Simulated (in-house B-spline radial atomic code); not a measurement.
Configurations of Md2+, with energies counted from [Rn] 5f13. Computed with a B-spline radial code for spherical atoms: Dirac-Hartree-Fock, average of configuration, Fermi nucleus of rms radius 5.89206 fm. Energies include first-order Breit, QED and recoil terms.

Occupations are held fixed; configurations that lie above the ionisation limit could autoionise.

| configuration | E - E(ref) (eV) | highest orbital | its <r> (bohr) |
| --- | --- | --- | --- |
| [Rn] 5f12 5g1 | 19.224 | 5g7/2 | 9.152 |
| [Rn] 5f12 10s1 | 20.147 | 10s1/2 | 15.46 |
| [Xe] 4f14 5d10 5f13 6s2 6p5 7d1 | 38.347 | 7d5/2 | 6.282 |
| [Xe] 4f14 5d10 5f13 5g1 6s2 6p5 | 42.132 | 5g7/2 | 9.152 |
| [Xe] 4f14 5d9 5f13 6s2 6p6 6g1 | 167.82 | 6g7/2 | 14.64 |
| [Xe] 4f13 5d10 5f14 6s2 6p6 | 601.55 | 5f7/2 | 1.045 |

**Question.** Order these further configurations by energy, lowest first.
A. [Rn] 5f12 7g1
B. [Rn] 5f12 10g1
C. [Xe] 4f14 5d9 5f13 6s2 6p6 9p1
D. [Rn] 5f12 8d1
E. [Xe] 4f14 5d10 5f13 6s2 6p5 7g1

**Answer.** D (18.734 eV), A (21.623 eV), B (22.899 eV), E (44.531 eV), C (166.28 eV).

**Question.** How far above the reference does [Rn] 5f12 6g1 lie?

**Answer.** 20.72 eV; its least bound orbital is 6g7/2 with <r> = 14.64 bohr.

**Question.** How far above the reference does [Rn] 5f12 6d1 lie?

**Answer.** 6.0885 eV; its least bound orbital is 6d5/2 with <r> = 2.585 bohr.

Timing: 14 timed runs behind this needed 1.9 to 7.4 s of wall time each (median 2.3 s), on one thread (processor not recorded).
